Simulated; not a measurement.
# Ligand exchange: C3H8BCl + C4H10O → C3H9BO + C4H9Cl

Gas-phase species: C3H8BCl `CC(C)BCl`, singlet; C4H10O (1-butanol) `CCCCO`, singlet; C3H9BO `CC(C)BO`, singlet; C4H9Cl (1-chlorobutane) `CCCCCl`, singlet. The partners trade Cl for OH: B–Cl and C–OH bonds give way to B–OH and C–Cl.

Shapes, held fixed at every level: PBE0-D4/def2-TZVP. Flexible molecules stand in one conformer, not always the lowest. Programs: an electronic-structure code. The zero-point and thermal change to 298 K, harmonic and unscaled (PBE0-D4/def2-TZVP), is +1.3 kJ/mol.

```
               level                    kind  ΔH(298 K) (kJ/mol)  less CCSD(T)/CBS estimate
r2SCAN-D4/def2-TZVPP                meta-GGA               -65.3                       +2.6
 BHLYP-D4/def2-TZVPP           global hybrid               -67.0                       +0.9
  wB97M-V/def2-TZVPP  range-separated hybrid               -67.1                       +0.8
  wB97X-V/def2-TZVPP  range-separated hybrid               -64.5                       +3.4
   B2PLYP/def2-TZVPP           double hybrid               -68.5                       -0.6
      MP2/def2-TZVPP     perturbation theory               -68.5                       -0.6
  CCSD(T)/def2-TZVPP   coupled cluster or CI               -66.3                       +1.6
CCSD(T)/CBS estimate   coupled cluster or CI               -67.9                        0.0
```

The highest level, CCSD(T)/CBS estimate, gives ΔH(298 K) = -67.9 kJ/mol; the levels span -68.5 to -64.5. The column of differences is taken from that level and isn't an error. No measured value is set beside it here. The CBS estimate extrapolates MP2 from def2-TZVPP and def2-QZVPP and adds CCSD(T) − MP2 in the triple-zeta set, cores frozen.

Timing: 32 timed runs behind this (inputs of 13 to 15 atoms) took 1.9 s to 16 min of wall time each (median 9 s), on 4 threads of Arm Neoverse V1 or Intel Xeon 6975P-C. For example: BHLYP-D4/def2-TZVPP single point (4 runs), 1.9 to 3.5 s each; wB97X-V/def2-TZVPP single point (4 runs), 4.4 to 9 s each; MP2/def2-QZVPP single point (4 runs), 19 to 40 s each; CCSD(T)/def2-TZVPP single point (4 runs), 2.3 to 16 min each. Each time covers all that its run computed. The hosts were shared, so the times are rough. The program was a development build.
